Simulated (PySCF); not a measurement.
H₂Cl₃NTi, charge +1, doublet, at a GFN2-xTB geometry (such geometries of metal compounds can be far from the true shape) (the multiplicity is a formal guess).

Input for PySCF:
```python
from pyscf import gto, scf, dft

mol = gto.Mole()
mol.atom = '''
    Ti   -0.15933157   -0.28753756   -0.03001478
    Cl    1.81496282   -0.36330626   -0.82880679
    Cl    0.04958993    0.37113781    1.98970337
    Cl   -1.03069202    1.41270484   -0.99761125
    N    -1.11563369   -1.86527973   -0.22119152
    H    -0.92094631   -2.61967004   -0.89011522
    H    -1.93995560   -2.14666456    0.32293042
'''
mol.basis = 'def2-sv(p)'
mol.charge = 1
mol.spin = 1
mol.verbose = 4
mol.build()

mf = dft.UKS(mol)
mf.xc = 'b3lyp'
mf = mf.density_fit(auxbasis='def2-universal-jkfit')
mf.kernel()
```

Task: Estimate the nuclear repulsion energy that DF-B3LYP/def2-SV(P) run with PySCF returns for this input.

Result: 544.6308 Eh

Task: Predict the HOMO energy from DF-B3LYP/def2-SV(P).

Result: -13.72 eV

Task: Estimate the number of basis functions that DF-B3LYP/def2-SV(P) returns for this input.

Result: 96

Task: Give the Mulliken (on the basis functions themselves) charges in atom order at the level DF-B3LYP/def2-SV(P).

Result: Ti1 0.80, Cl2 -0.03, Cl3 -0.01, Cl4 0.03, N5 -0.49, H6 0.34, H7 0.34

Task: Estimate the <S^2> that DF-B3LYP/def2-SV(P) returns for this input.

Result: 0.773

Task: Predict the total energy from DF-B3LYP/def2-SV(P).

Result: -2285.340864 Ha

These values belong to the state on which the SCF converged, which isn't shown to be the lowest.
